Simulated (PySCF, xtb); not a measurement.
One start, two levels: [InHF]+, start shape: linear.

```xyz
3

In     0.0277     0.0587     0.0618
H      0.5805     1.2305     1.2952
F     -0.6082    -1.2892    -1.3570
```
Charge +1, spin multiplicity 1.

With GFN2-xTB in xtb the first stationary point (minimum) lies 0.026 eV below the start; the intended bonds are there, in a shape that is linear; point group C∞v.

What does B3LYP-D3(BJ)/def2-SVP with def2 ECPs, restricted, density fitting as run in PySCF give from the same start?

The same connectivity: the first stationary point (minimum) lies 0.384 eV below the start; the intended bonds are there, in a shape that is linear; point group C∞v.
Bonds (Å): In1–H2 1.661, In1–F3 1.890; angles (°): H2–In1–F3 180.0.  Bonds are judged by distance (1.2 times the sum of covalent radii, 1.32 for bridging hydrogen, 1.5 where pieces are held stiffly; atoms across a flat four-ring of two O, N, S or halogen bridges, and doubly bridged s-block atoms, are not joined).
